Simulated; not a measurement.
Kinetic energies: the exact non-interacting value of the Kohn-Sham orbitals and orbital-free approximations, in hartree. Species: Bk4+ [Rn] 5f7; Mn [Ar] 3d5 4s2. Method: non-relativistic Kohn-Sham, exchange-only B88, spin-polarised, spherical densities, point nucleus; computed with a radial shooting solver on a logarithmic mesh with Libxc functionals. Every spin shell is full or empty, so the densities are truly spherical. Functionals are evaluated on that one density, not self-consistently.

| functional | Bk4+ | Mn |
|---|---|---|
| exact | 29097.2 | 1149.97 |
| Thomas-Fermi | 27839 | 1073.7 |
| von Weizsacker | 9654.9 | 606.16 |
| TF + vW | 37494 | 1679.9 |
| TF + vW/9 | 28912 | 1141.1 |
| TF + vW/5 | 29770 | 1194.9 |
| LC94 | 29110 | 1149.7 |
| APBEK | 29115 | 1150.9 |
| revAPBEK | 29151 | 1154.0 |
| Perdew 92 | 28914 | 1141.2 |
| Thakkar | 28860 | 1145.4 |
| Pearson | 28873 | 1134.6 |
| LKT | 33409 | 1442.3 |
| PG1 | 32453 | 1383.0 |
| DePristo-Kress | 29042 | 1148.8 |
| Ernzerhof | 28967 | 1146.2 |

Time and hardware: of two timed runs behind this, the shorter took 0.24 s of wall time and the longer 0.46 s, on one thread (processor not recorded).
